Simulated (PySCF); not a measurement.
## Basis-set dependence of LiAt at MP2

PySCF, RHF reference; singlet, unpaired electrons none; De to Li + At without counterpoise correction. Frozen cores follow the default of each basis and core potential.

```csv
basis,relativity,functions,Re (Å),ωe (cm⁻¹),De (eV),frozen orbitals
cc-pVDZ/cc-pVDZ-PP,scalar-relativistic core potentials,37,2.525,464,3.30,4
def2-SVPD,scalar-relativistic core potentials,47,2.527,446,3.36,4
aug-cc-pVDZ/aug-cc-pVDZ-PP,scalar-relativistic core potentials,55,2.512,447,3.40,4
```

(1) How does each smaller set differ from the one with most functions, aug-cc-pVDZ/aug-cc-pVDZ-PP?

Correlated steps freeze 4 core orbitals. Correlated levels converge slowly with the basis: in double zeta they bind strong bonds too weakly, by up to about 1 eV, and carry superposition errors of some tenths. These are scalar-relativistic numbers at best; spin–orbit coupling would shift them, the dissociation energy most. Where the molecule has an RHF reference, its open-shell atoms are computed with UHF.

Answers

(1) cc-pVDZ/cc-pVDZ-PP: +1.3 pm, +3.8 % in ωe, -0.10 eV in De; def2-SVPD: +1.5 pm, -0.2 % in ωe, -0.04 eV in De. All at MP2; the set with most functions is neither the basis-set limit nor always the best.
